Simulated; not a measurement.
One change: `CB(Cl)CF` becomes `FC[B](Cl)[GaH2]`.

PBE0-D4/def2-TZVP geometries, multiplicity 1. Each molecule was computed in one conformer, which needn't be the lowest.

Scalar relativity is left out up to krypton.

```csv
property,`CB(Cl)CF`
size of the dipole moment (ωB97M-V/def2-TZVPP) / D,0.41
"ideal-gas entropy at 298 K and 1 bar (rigid rotor, harmonic PBE0-D4/def2-TZVP) / J/(mol·K)",349
HOMO–LUMO gap (PBE0/def2-TZVPP) / eV,7.45
LUMO energy (B3LYP/def2-TZVPP) / eV,-1.26
LUMO energy (ωB97M-V/def2-TZVPP) / eV,1.02
size of the dipole moment (B3LYP/def2-TZVPP) / D,0.42
```

Q: Give the same properties after the change, and the shifts. (An estimate is asked.)

A: Computed: 
```tsv
property	`FC[B](Cl)[GaH2]`	shift
size of the dipole moment (ωB97M-V/def2-TZVPP) / D	1.35	0.94
ideal-gas entropy at 298 K and 1 bar (rigid rotor, harmonic PBE0-D4/def2-TZVP) / J/(mol·K)	371	22
HOMO–LUMO gap (PBE0/def2-TZVPP) / eV	5.57	-1.88
LUMO energy (B3LYP/def2-TZVPP) / eV	-2.06	-0.80
LUMO energy (ωB97M-V/def2-TZVPP) / eV	0.01	-1.01
size of the dipole moment (B3LYP/def2-TZVPP) / D	1.36	0.94
```

With PBE0 the HOMO rises by 1.05 eV and the LUMO falls by 0.83 eV, so the gap narrows by about 1.88 eV. PBE moves the HOMO by 0.76 eV and ωB97M-V by 1.24 eV. The zero-point energy changes by -61.7 kJ/mol with -3 modes. Dipoles are sizes alone; their direction can turn. Modes under 60 cm⁻¹, often nearly free rotors, make the harmonic entropy too high.

B3LYP here is the variant with VWN-RPA as its local correlation; programs differ in this.

Positive LUMOs are unbound, so they and the gaps depend on the basis.

Wall-clock times of runs on species here (9 to 10 atoms): PBE0-D4/def2-TZVPP single point (2 runs), 2.1 to 6.5 s each; B97M-V/def2-TZVPP single point (2 runs), 5.5 to 12 s each; wB97M-V/def2-TZVPP single point (2 runs), 7 to 19 s each; PBE0-D4/def2-TZVP relaxation (2 runs), 60 to 96 s each; PBE0-D4/def2-TZVP vibrational analysis (2 runs), 1.8 to 5.1 min each. They ran on 4 threads of Intel Xeon Platinum 8488C or Intel Xeon at 2.5 GHz. The hosts were shared, and the program was a development build.
